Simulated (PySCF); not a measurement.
Cl2H4Si2. Atoms are numbered in the order given.

```xyz
8

Si    -2.1079     0.1433     0.0000
Si     0.1190    -0.5606     0.0000
Cl     1.0358     0.2052    -1.6882
Cl     1.0358     0.2052     1.6882
H     -2.1126     1.6355     0.0000
H     -2.7971    -0.3695    -1.2218
H     -2.7971    -0.3695     1.2218
H      0.3330    -2.0324     0.0000
```
Charge 0, spin multiplicity 1.

Coordinates come from a PBE0-D3(BJ)/def2-SVP optimisation.

Method: PBE/def2-TZVP in PySCF.

ESP charges are fitted to the potential on shells at 1.4 to 2.0 van der Waals radii. Atomic charges (e):

```tsv
atom	IAO	Löwdin	ESP fit	Mulliken	meta-Löwdin
Si1	0.25	0.10	0.14	0.02	0.17
Si2	0.67	-0.49	0.04	0.38	0.59
Cl3	-0.29	0.24	-0.08	-0.20	-0.27
Cl4	-0.29	0.24	-0.08	-0.20	-0.27
H5	-0.07	-0.02	-0.02	0.01	-0.05
H6	-0.08	-0.02	-0.02	0.00	-0.05
H7	-0.08	-0.02	-0.02	0.00	-0.05
H8	-0.10	-0.03	0.04	-0.01	-0.07
```

Computed Mayer and Wiberg (Löwdin basis) orders of the bonds:
```tsv
bond	Mayer	Wiberg
Si1–Si2	0.93	1.16
Si2–Cl3	1.18	1.86
Si2–Cl4	1.18	1.86
Si1–H5	0.94	0.95
Si1–H6	0.93	0.95
Si1–H7	0.93	0.95
Si2–H8	0.90	0.93
```
